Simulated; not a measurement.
Consider the redistribution: `[OH][SnH]([Cl])[Cl]` + `C[S][GeH2][OH]` → `C[S][SnH]([Cl])[Cl]` + `[OH][GeH2][OH]`.

Gas-phase electronic energies from the program, PBE0-D4/def2-TZVP geometries. CCSD(T)/CBS is the MP2 limit (def2-TZVPP, def2-QZVPP) plus CCSD(T) − MP2 in def2-TZVPP, frozen cores. DFT in def2-TZVPP. B3LYP here is the variant with VWN-RPA as its local correlation; programs differ in this. def2 core potentials past Kr. For Ge, Sn outer-core shells are correlated without core-valence functions, which leaves a few kJ/mol of doubt a bond. Scalar relativity is left out up to krypton. One conformer a species, not always the lowest.

```csv
species,B3LYP energy (Eh)
`[OH][SnH]([Cl])[Cl]`,-1211.39894
`C[S][GeH2][OH]`,-2592.30880
`C[S][SnH]([Cl])[Cl]`,-1573.69645
`[OH][GeH2][OH]`,-2230.02092
```

Problem. Work out ΔE.

Solution. ΔE = (-1573.69645) + (-2230.02092) − (-1211.39894) − (-2592.30880) = -0.00963 Eh = -6.0 kcal/mol. CCSD(T)/CBS gives -7.0 kcal/mol.

Largest T1 diagnostic among the species: 0.012.

From PBE to PBE0 (25 % exact exchange), in def2-TZVPP and without D4, ΔE moves by −0.8 kcal/mol. The D4 term adds −1.0 kcal/mol with B3LYP and −0.6 kcal/mol with PBE0; it sums over pairs of atoms, weighted by their polarisabilities, and B3LYP, whose exchange is more repulsive, gets the larger term.

Wall-clock times of runs on species here (6 to 10 atoms): PBE0-D4/def2-TZVPP single point (4 runs), 0.8 to 6 s each; PBE0-D4/def2-TZVP relaxation (4 runs), 13 s to 5.6 min each. They ran on 2 to 4 threads of Arm Neoverse N1 (where recorded). Some hosts were shared, and the program was a development build.
